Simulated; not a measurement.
Values are calculated unless marked as measured or tabulated.
Sn4+, 46 electrons, occupied as [Kr] 4d9 5d1 (not the ground configuration).

Code: a radial shooting solver on a logarithmic mesh with Libxc functionals. Model: Dirac Kohn-Sham, PBE, spin-unpolarised, spherical densities, point nucleus; open shells fill j = l - 1/2 first.

Energy parts (Ry):
total: -12347.73216
kinetic: 13002.74410
electron-nucleus: -29796.70977
Hartree: 4773.29967
exchange-correlation: -327.06616

Orbitals (lengths in bohr, moments of r in powers of bohr; <r^-3> diverges for s and p1/2):
orbital  occ.  eigenvalue (Ry)  <r^-3>
1s1/2       2        -2135.119       -
2s1/2       2        -325.6150       -
2p1/2       2        -304.4073       -
2p3/2       4        -287.4548    4301
3s1/2       2        -66.03048       -
3p1/2       2        -57.41813       -
3p3/2       4        -54.32105   801.0
3d3/2       4        -39.10730   125.8
3d5/2       6        -38.46789   117.4
4s1/2       2        -13.69586       -
4p1/2       2        -10.81358       -
4p3/2       4        -10.24564   147.1
4d3/2       4         -5.67693   16.83
4d5/2       5         -5.59328   15.59
5d3/2       1         -1.93006   2.211
5d5/2       0         -1.91904   2.074

The highest occupied level is 5d3/2 at -26.260 eV. Summed over all electrons, <r^2> = 30.28 bohr^2, which gives a Langevin (diamagnetic) susceptibility term of -24 x 10^-6 cm^3/mol. The density falls to 0.001 e/bohr^3 at r = 3.98 bohr.

Time and hardware: the calculation behind this took 0.14 s (wall time) on one thread (processor not recorded).
